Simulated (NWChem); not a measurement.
**Run times for BH2O2F (SMILES OB(O)F)**

BH2O2F: 6 atoms, total charge 0, spin state singlet. SMILES: `OB(O)F`. The shape is that of a PBE0-D4/def2-TZVP optimisation. This is one conformer, not always the lowest.

```jsonl
{"atom": "O", "x (Å)": "-0.4775", "y (Å)": "0.9710", "z (Å)": "-0.2084"}
{"atom": "B", "x (Å)": "-0.0238", "y (Å)": "-0.3075", "z (Å)": "-0.1065"}
{"atom": "O", "x (Å)": "0.9894", "y (Å)": "-0.6352", "z (Å)": "0.7261"}
{"atom": "F", "x (Å)": "-0.5731", "y (Å)": "-1.2806", "z (Å)": "-0.8332"}
{"atom": "H", "x (Å)": "-1.1989", "y (Å)": "1.0661", "z (Å)": "-0.8343"}
{"atom": "H", "x (Å)": "1.3260", "y (Å)": "0.1222", "z (Å)": "1.2100"}
```

Program: NWChem 7.3.0. Hardware: 1 thread of Intel Xeon Platinum 8375C at 2.90GHz (Ice Lake), shared host, so times are rough. Two-electron integrals are exact unless an approximation is named.

Question: Estimate their order by wall time, quickest first.
A. energy of the doublet cation at UMP2/6-31G* (spherical functions), 4 core orbitals frozen
B. energy of the doublet cation at UMP2/6-311++G(2d,2p), 4 core orbitals frozen
C. energy of the doublet cation at UMP2/6-31++G** (spherical functions), 4 core orbitals frozen
D. energy at MP2/6-31G* (spherical functions), 4 core orbitals frozen

Answer: D (5.7 s), A (20 s), C (51 s), B (2.5 min).
